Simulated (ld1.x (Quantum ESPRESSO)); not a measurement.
PBE TM dataset for Lr, fully relativistic all-electron reference.

* Element: Lr
* Generator: ld1.x (Quantum ESPRESSO) 7.5
* Type: norm-conserving Troullier–Martins (Kleinman–Bylander form)
* Functional: PBE
* Relativity: fully relativistic
* Frozen core: [Xe] 4f14 5d10 6s2
* Valence charge: 23
* Reference configuration: 5f13.5 6p6 6d0.5 7s2 7p1
* Partial waves: 7s (bound): rc 2.50 bohr; 6p (bound): rc 1.95 bohr; 6d (bound): rc 2.25 bohr; 5f (bound): rc 1.10 bohr
* Local potential: the f channel
* Core correction: a·sin(br)/r model core inside 0.55 bohr

Open shells are filled in proportion to 2j + 1 (rel_dist='average').

Occupied shells without a wave of their own: 7p. They enter only through the test configuration that unscreens the potential, and ld1.x also counts them in the model core charge.

(1) Is a potential produced?

Results:

(1) No. ld1.x (Quantum ESPRESSO) 7.5 stopped with "run_pseudo: Errors in PS-KS equation": the pseudo-atom solver did not find the valence states with the expected number of nodes, which is the usual sign of a ghost state. Before that it printed "Warning: n=3, l=1 expected 1 nodes, found 2".

Time and hardware: the run behind this lasted 0.99 s of wall time on one thread (processor not recorded).
